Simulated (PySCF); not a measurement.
BO, charge +1, singlet, geometry from GFN2-xTB (a state made from the parent by changing its charge). Base run: TPSS/def2-TZVP (PySCF).

The PySCF input:
```python
from pyscf import gto, scf, dft

mol = gto.Mole()
mol.atom = '''
    B    -0.00000000   -0.00000000   -0.70456544
    O     0.00000000    0.00000000    0.44035340
'''
mol.basis = 'def2-tzvp'
mol.charge = 1
mol.verbose = 4
mol.build()

mf = dft.RKS(mol)
mf.xc = 'tpss'
mf.kernel()
```

Variants of this job, named by their change:

```json
[
 {"change": "base", "ΔE vs base (eV)": "0.00", "<S^2>": "0.000", "SCF cycles": "10", "outcome": "converged"},
 {"change": "charge = 2; multiplicity = 2; reference = restricted open-shell", "ΔE vs base (eV)": "-", "<S^2>": "-", "SCF cycles": "50", "outcome": "not converged"},
 {"change": "charge = 2; multiplicity = 4", "ΔE vs base (eV)": "27.40", "<S^2>": "3.753", "SCF cycles": "8", "outcome": "converged"},
 {"change": "charge = 2; multiplicity = 2", "ΔE vs base (eV)": "23.94", "<S^2>": "0.752", "SCF cycles": "10", "outcome": "converged"},
 {"change": "charge = 2; multiplicity = 4; reference = restricted open-shell", "ΔE vs base (eV)": "27.48", "<S^2>": "3.750", "SCF cycles": "8", "outcome": "converged"},
 {"change": "charge = 0; multiplicity = 2; reference = restricted open-shell", "ΔE vs base (eV)": "-12.94", "<S^2>": "0.750", "SCF cycles": "11", "outcome": "converged"},
 {"change": "charge = 1; multiplicity = 5", "ΔE vs base (eV)": "10.84", "<S^2>": "6.003", "SCF cycles": "8", "outcome": "converged"},
 {"change": "charge = 0; multiplicity = 2", "ΔE vs base (eV)": "-12.97", "<S^2>": "0.759", "SCF cycles": "10", "outcome": "converged"},
 {"change": "charge = 3; multiplicity = 1", "ΔE vs base (eV)": "-", "<S^2>": "-", "SCF cycles": "50", "outcome": "not converged"},
 {"change": "reference = unrestricted", "ΔE vs base (eV)": "0.00", "<S^2>": "0.000", "SCF cycles": "12", "outcome": "converged"},
 {"change": "charge = 1; multiplicity = 3", "ΔE vs base (eV)": "1.32", "<S^2>": "2.002", "SCF cycles": "8", "outcome": "converged"},
 {"change": "charge = 1; multiplicity = 5; reference = restricted open-shell", "ΔE vs base (eV)": "10.93", "<S^2>": "6.000", "SCF cycles": "8", "outcome": "converged"}
]
```

Open shells are given as the SCF converged; they aren't shown to be the lowest states, and a large step between rows can be another state.

All states are at the same geometry, so the differences are vertical. Another spin state of an ion may lie lower. Anions depend strongly on diffuse functions, and one that lies above the neutral species isn't bound at this level. A row whose <S^2> is well above S(S+1) is a mixture of spin states.
